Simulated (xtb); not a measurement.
F4MoO, singlet, from a rough starting geometry (GFN-xTB shapes and energies of metal compounds can be far from the true ones). The start is a trigonal bipyramid with the oxygen axial, and the optimisation stays in that shape. The real gas-phase molecule is a square pyramid with the oxygen at the apex, so the values below belong to another structure.

The xtb input:
```
$ xtb mol.xyz --gfn 2 --opt vtight --json

# file mol.xyz
6

Mo     0.04504975    -0.07885661     0.03453281
O      1.18739311    -0.63854580     1.10487770
F     -1.09709365     0.64905336    -1.02581320
F     -0.01046319     1.58454711     0.79007865
F      1.06276867    -0.32633392    -1.40767019
F     -1.20603255    -1.22384434     0.46512418
```

Question: Predict the dipole moment from xtb with GFN2-xTB.

Answer: 1.43 D

Question: Estimate the total energy at the end of the optimisation that GFN2-xTB returns for this input.

Answer: -25.2544 Eh

Question: Give the HOMO-LUMO gap at the level GFN2-xTB.

Answer: 4.03 eV
